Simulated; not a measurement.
Reactions of FH8N3Si2, SMILES `N[SiH2]N[SiH](N)F`.

Gas-phase electronic energies from the program, PBE0-D4/def2-TZVP geometries. CBS: MP2 limit from def2 TZ/QZ plus the TZ coupled-cluster correction, frozen cores. This one scheme is used for every species. Elements past krypton have def2 core potentials. For Ge, Se, Sn, Te outer-core shells are correlated without core-valence functions, which leaves a few kJ/mol of doubt a bond. Scalar relativity is left out up to krypton. One conformer a species, not always the lowest.

| reaction | MP2/CBS(def2) (kJ/mol) | CCSD(T)/CBS(def2) (kJ/mol) |
| --- | --- | --- |
| `N[SiH2]N[SiH](N)F` + `[OH][SnH3]` → `N[SiH2][O][SnH3]` + `N[SiH](N)F` | -59 | -59 |
| `N[SiH2]N[SiH](N)F` + `N[CH2][GeH2][NH2]` → `NC[SiH2]N` + `[NH2][GeH2][NH][SiH](N)F` | 32 | 31 |
| `N[SiH2]N[SiH](N)F` + `OCF` → `N[SiH](F)F` + `N[SiH2]NCO` | -80 | -76 |
| `N[SiH2]N[SiH](N)F` + `[F][Al]([Cl])[GeH3]` → `N[Si@H](F)N[Si@H](N)F` + `[Cl][AlH][GeH3]` | 29 | 26 |
| `N[SiH2]N[SiH](N)F` + `[CH3][AlH][TeH]` → `N[SiH2][AlH][TeH]` + `CN[SiH](N)F` | 181 | 168 |
| `N[SiH2]N[SiH](N)F` + `N[SiH](N)O` → `N[SiH2]N[SiH](N)O` + `N[SiH](N)F` | -8 | -8 |
| `N[SiH2]N[SiH](N)F` + `C[SiH](N)[GeH2][NH2]` → `C[SiH](N)[SiH2]N` + `[NH2][GeH2][NH][SiH](N)F` | 68 | 65 |
| `N[SiH2]N[SiH](N)F` + `[SiH3]S` → `N[SiH2]S[SiH3]` + `N[SiH](N)F` | -5 | -1 |
| `N[SiH2]N[SiH](N)F` + `N[SiH](O)S` → `N[Si@H](F)S[Si@@H](N)O` + `N[SiH2]N` | -2 | 2 |
| `N[SiH2]N[SiH](N)F` + `OC[SeH]` → `N[SiH](F)[SeH]` + `N[SiH2]NCO` | 26 | 25 |

Largest T1 diagnostic: 0.014, for `[OH][SnH3]`.

Wall-clock times of runs on species here (6 to 15 atoms): PBE0-D4/def2-TZVP relaxation (27 runs), 5.5 s to 2.5 min each on 2 to 4 threads, plus one NVIDIA H100 GPU for 8 of the runs; PBE0-D4/def2-TZVP vibrational analysis (14 runs), 21 s to 2.7 min each on 2 to 4 threads, plus one NVIDIA H100 GPU for one of the runs. They ran on various AMD EPYC, Arm Neoverse and Intel Xeon processors (where recorded). Some hosts and some GPUs were shared, and the program was a development build.
